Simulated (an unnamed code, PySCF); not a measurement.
Gas-phase reaction 4 R1 → 2 P1 + P2, each structure at its B3LYP-D3(BJ)/def2-SVP stationary point, reached from a drawn start (curvature not checked).
R1: AlBr2 (SMILES [Br][Al][Br]), charge 0, multiplicity 2.
P1: AlBr (SMILES [Al][Br]), charge 0, multiplicity 1.
P2: Al2Br6 (SMILES [Br][Al-]1([Br])[Br+][Al-]([Br])([Br])[Br+]1), charge 0, multiplicity 1.

P less R. No zero-point or thermal terms; singlets are restricted closed shells; open shells are unrestricted; no spin–orbit coupling.

Frozen-core correlation throughout. In cc and def2 sets filled d and f shells under p-block atoms count as core.

Codes used: unnamed code (Gaussian orbitals); PySCF for the D3/D4 terms. No computed number here is a measurement.

```csv
level,reaction energy (kcal/mol)
HF/def2-QZVPP,-69.05
BLYP-D3(BJ)/def2-TZVPP,-105.36
BLYP-D4/def2-TZVPP,-104.40
PBE0/def2-TZVPP,-98.58
PBE0-D4/def2-TZVPP,-104.69
wB97M-V/def2-TZVPP,-123.77
SCS-MP2/def2-TZVPP,___
CCSD(T)/def2-SVP,___
CCSD(T)/def2-TZVPP,___
```

Question: What belongs in the gaps?

Answer: 
- SCS-MP2/def2-TZVPP, reaction energy (kcal/mol): -114.38
- CCSD(T)/def2-SVP, reaction energy (kcal/mol): -113.24
- CCSD(T)/def2-TZVPP, reaction energy (kcal/mol): -114.34

The unnamed code is a program for electronic structure.
